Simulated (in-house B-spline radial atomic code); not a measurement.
Configurations of Ac VII (Ac6+), with energies counted from [Xe] 4f14 5d10 6s2 6p3. All numbers are computed (Dirac-Hartree-Fock, average of configuration; Fermi nucleus of rms radius 5.66974 fm) with an all-electron radial atomic-structure program (B-spline basis), not measured. Energies include first-order Breit, QED and recoil terms.

Occupations are held fixed; configurations that lie above the ionisation limit could autoionise.

| configuration | E - E(ref) (eV) | highest orbital | its <r> (bohr) |
| --- | --- | --- | --- |
| [Xe] 4f14 5d10 6s2 6p2 7g1 | 67.88 | 7g7/2 | 8.613 |
| [Xe] 4f14 5d10 6s2 6p2 10d1 | 70.456 | 10d5/2 | 12.12 |
| [Xe] 4f14 5d10 5g1 6s1 6p3 | 78.113 | 5g7/2 | 3.655 |
| [Xe] 4f14 5d10 6s1 6p3 8d1 | 84.188 | 8d5/2 | 6.388 |
| [Xe] 4f14 5d10 6s1 6p3 9f1 | 93.674 | 9f7/2 | 11.21 |
| [Xe] 4f14 5d9 6s2 6p3 6f1 | 118.74 | 6f7/2 | 3.395 |
| [Xe] 4f14 5d9 5g1 6s2 6p3 | 125.38 | 5g7/2 | 3.628 |
| [Xe] 4f13 5d10 6s2 6p3 7g1 | 371.89 | 7g7/2 | 8.516 |
| [Kr] 4d9 4f14 5s2 5p6 5d10 6s2 6p3 7s1 | 682.93 | 7s1/2 | 2.895 |
| [Kr] 4d9 4f14 5s2 5p6 5d10 6s2 6p3 6g1 | 714.65 | 6g7/2 | 5.841 |

(1) Order these further configurations by energy, lowest first.
A. [Xe] 4f14 5d10 6s2 6p2 9f1
B. [Xe] 4f14 5d9 6s2 6p3 8s1
C. [Xe] 4f14 5d10 6s2 6p2 6f1
D. [Xe] 4f14 5d10 6s2 6p2 10f1
E. [Xe] 4f14 5d10 6s1 6p3 8f1

(2) How far above the reference does [Kr] 4d9 4f14 5s2 5p6 5d10 6s2 6p3 7f1 lie?

(3) How far above the reference does [Xe] 4f14 5d10 6s1 6p3 6f1 lie?

(4) How far above the reference does [Kr] 4d9 4f14 5s2 5p6 5d10 5f1 6s2 6p3 lie?

Results:

(1) C (48.346 eV), A (70.084 eV), D (72.721 eV), E (89.688 eV), B (122.28 eV).

(2) 711.27 eV; its least bound orbital is 7f7/2 with <r> = 5.522 bohr.

(3) 71.772 eV; its least bound orbital is 6f7/2 with <r> = 3.433 bohr.

(4) 667.23 eV; its least bound orbital is 5f7/2 with <r> = 1.366 bohr.

Run times: 21 timed runs behind this took 1.3 to 1.7 s of wall time each (median 1.5 s), on one thread (processor not recorded).
